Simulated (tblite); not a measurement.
C₆H₈O₂ (charge +1 and doublet state).
Z-matrix (Å and degrees, GFN2-xTB geometry), rows numbered from 1:
```
C 
C   1  1.3381
C   2  1.4937  1  136.09
C   3  1.5317  2   89.81  1   171.73
C   2  1.4898  1  132.29  3   172.73
C   5  1.5655  2  111.88  1   -50.84
O   6  1.1898  5  120.39  2    53.20
O   6  1.2999  5  110.58  2  -127.27
H   1  1.0837  2  120.17  3  -161.69
H   1  1.0797  2  122.65  3    17.14
H   3  1.0900  2  116.77  1    50.17
H   3  1.0949  2  110.78  1   -73.23
H   4  1.0896  3  116.46  2   119.35
H   4  1.0895  3  114.20  2  -114.30
H   5  1.0946  2  116.19  1    67.75
H   8  0.9761  6  113.65  5  -176.76
```

Computed values, GFN2-xTB/tblite, gas phase, harmonic and unscaled. Errors from tens to a few hundred cm⁻¹ against measured bands are possible. One conformer, not necessarily the lowest. Open shells enter through the occupations alone, without spin polarisation, and single modes of such species can be off by tens of per cent.

Harmonic wavenumbers (cm⁻¹): 49.9, 95.4, 139.7, 243.5, 312.0, 394.1, 453.2, 485.4, 531.6, 602.6, 659.0, 699.7, 730.4, 745.6, 862.2, 888.3, 924.2, 956.8, 986.6, 1013.9, 1038.8, 1066.0, 1096.5, 1117.5, 1150.6, 1192.8, 1208.4, 1215.8, 1246.3, 1320.5, 1330.4, 1397.3, 1550.6, 1808.9, 2923.3, 2932.0, 2994.4, 3002.2, 3012.3, 3035.7, 3092.9, 3349.6.

A = 3168, B = 1955, C = 1314 MHz; mass 112.052 u (most abundant isotopes); point group C1, symmetry number 1; spin multiplicity 2.

**Question.** What is the zero-point energy?

**Answer.** Half the sum of the wavenumbers: 26928 cm⁻¹ = 322.13 kJ/mol.

**Question.** What is S at 200 K and 1 bar for an ideal gas of classical rigid rotors and harmonic oscillators?

**Answer.** Translation 159.41, rotation 112.47, vibration 52.88, spin (R ln 2) 5.76: S = 330.5 J/(mol K).

**Question.** And Cp and H(200 K) − H(0)?

**Answer.** Cp = 95.14 J/(mol K), of which vibrations give 61.88 (their classical limit is 42 R = 349.2); H(200 K) − H(0) = 12.47 kJ/mol without the zero-point energy, 5.82 from vibrations.

**Question.** What must be added to the electronic energy to get the Gibbs energy at 200 K and 1 bar?

**Answer.** ZPE + [H(200 K) − H(0)] − T·S = 322.13 + 12.47 − 66.10 = 268.50 kJ/mol.

**Question.** Blend soft modes into free rotors: weight 1/[1 + (100 cm⁻¹/ν̃)⁴] for the oscillator and the rest for a rotor with moment μB/(μ + B), μ = h/(8π²ν), B = 10⁻⁴⁴ kg m². What vibrational entropy results?

**Answer.** 48.94 J/(mol K) in place of 52.88, which changes −T·S at 200 K by +0.79 kJ/mol.

**Question.** Which modes carry the vibrational entropy at 200 K?

**Answer.** 49.9 cm⁻¹: 16.88; 95.4 cm⁻¹: 11.61; 139.7 cm⁻¹: 8.61; 243.5 cm⁻¹: 4.64; 312.0 cm⁻¹: 3.14; 394.1 cm⁻¹: 1.97 J/(mol K); the other 36 give 6.02 together.

**Question.** How do the functions run with temperature in this model?

**Answer.** 
```
T (K)  S (J/(mol K))  Cp (J/(mol K))  H − H(0) (kJ/mol)  G − H(0) (kJ/mol)  ln q(vib)
  100          278.0            61.9               4.71             -23.09       1.15
  300          376.6           135.5              23.98             -89.01       4.67
  500          463.3           205.4              58.51            -173.13       8.59
  800          574.7           267.3             130.37            -329.42      14.59
 1000          637.3           293.1             186.55            -450.76      18.38
```

q(vib) and H(0) count from the zero-point level.

Hindered rotation and anharmonicity are outside this model. Other conformers, if any are populated, would add a mixing term that is left out. The structure is chiral; the term R ln 2 for an equal mix with its mirror image is left out.

Time: 0.36 s of wall time. Hardware: one thread, Arm Neoverse V2 (aarch64), no GPU (shared host). The figure is for the frequency step alone.
